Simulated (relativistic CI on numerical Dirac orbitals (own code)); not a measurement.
**One change at a time: No5+**

Base calculation: Dirac-Coulomb-Breit CI, KLI orbitals optimised for each configuration, QED by a radiative potential, valence Slater integrals scaled by 0.85, P86 correlation energy added to each configuration.

Configuration list (outside the closed core [Xe] 4f14 5d10): 5f11.6s2.6p6, 5f13.6s2.6p4, 5f12.6s2.6p5, 5f10.6s2.6p6.6d, 5f10.6s2.6p6.7s, 5f10.6s2.6p6.7p, 5f10.6s2.6p6.8s, 5f10.6s2.6p6.8p, 5f13.6p6, 5f13.6s.6p5, 5f12.6s.6p6. Levels of other configurations are missing.

The lowest level and the first level of each name with at least 55 % of one term (blank where a level has no safe partner in the second run):

```
                Level  Base (cm⁻¹)  Shift (cm⁻¹)
5f11.6s2.6p6 4I°_15/2          0.0           0.0
5f11.6s2.6p6 4I°_13/2      16924.1        -180.1
 5f11.6s2.6p6 4F°_7/2      28622.1       +2153.8
5f11.6s2.6p6 2K°_15/2      33000.8       +2936.0
 5f11.6s2.6p6 4G°_9/2      34558.2       +2662.4
 5f11.6s2.6p6 2P°_1/2      38251.3       +3191.3
 5f11.6s2.6p6 4D°_7/2      44683.9       +4594.7
5f11.6s2.6p6 2L°_17/2      46583.7       +5210.6
5f11.6s2.6p6 2L°_15/2      63291.6       +4944.6
 5f11.6s2.6p6 4D°_1/2      64536.7       +4835.2
 5f11.6s2.6p6 2F°_5/2      80865.7       +8036.8
5f12.6s2.6p5 4I°_15/2     104807.6        +552.2
5f12.6s2.6p5 4H°_13/2     105491.8        +582.6
5f12.6s2.6p5 4G°_11/2     108234.6        +975.0
5f12.6s2.6p5 4I°_13/2     127194.2       +1810.7
```

At this charge configurations can still be misplaced by up to about 7 % of their energy. Levels and lines within the n = 5 or 6 shells can be off by up to 10 % or somewhat more, and those that change n by about 2 %, since core polarisation is missing. Levels that differ in their count of f electrons can be misplaced by several ten thousand cm⁻¹, since the correlation energy of f electrons is missing or only estimated; rates across such gaps can be off by orders of magnitude.

(1) One thing was changed in a second run, which moved the levels as shown. Which?
A. Slater integrals left unscaled
B. configuration mixing switched off
C. QED terms removed
D. Breit term removed
E. no correlation estimate

Results:

(1) A. Slater integrals left unscaled. Scaling acts on the splittings between terms and on the mixing, and leaves the fine structure of pure LS terms nearly alone; in jj coupling it moves the levels of one term differently.

LS names give the leading component of a level, which can be under half, so a name can repeat, a term be missing and a line seem to break the LS rules.

Cost: of two timed runs behind this, the shorter took 2.9 s of wall time and the longer 3 s, on one thread (processor not recorded).
